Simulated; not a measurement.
Exchange energies: the exact (Fock) value of the Kohn-Sham orbitals and density-functional approximations, as 100 (|E| - |E exact|)/|E exact|, negative where the magnitude is too small. Species: He [He]; K [Ar] 4s1; C3+ [He] 2s1. All-electron calculation, non-relativistic Kohn-Sham, exchange-only LDA, spin-polarised, spherical densities, point nucleus. Program: a radial shooting solver on a logarithmic mesh with Libxc functionals. Every spin shell is full or empty, so the densities are truly spherical. Functionals are evaluated on that one density, not self-consistently.

| functional | He | K | C3+ |
|---|---|---|---|
| exact (hartree) | -0.986982 | -32.5582 | -3.91469 |
| LDA | -13.60 | -7.47 | -13.31 |
| B88 | +0.38 | +0.01 | -0.30 |
| revPBE | +0.74 | -0.16 | +0.04 |
| RPBE | +1.01 | -0.03 | +0.33 |
| PW86 | +1.21 | +0.44 | +0.45 |
| OPTX | +0.40 | +0.12 | -0.15 |
| WC | -2.88 | -1.45 | -3.31 |
| SOGGA | -5.50 | -3.34 | -5.77 |
| APBE | +0.90 | +0.58 | +0.28 |
| SCAN | +0.72 | +0.30 | -0.10 |
| MS2 | +0.95 | +0.02 | +0.43 |
| Tao-Mo | +0.96 | -0.21 | +0.50 |
| TASK | +0.72 | -2.98 | -1.52 |

Cost: 3 timed runs behind this took 0.05 to 0.12 s of wall time each, on one thread (processor not recorded).
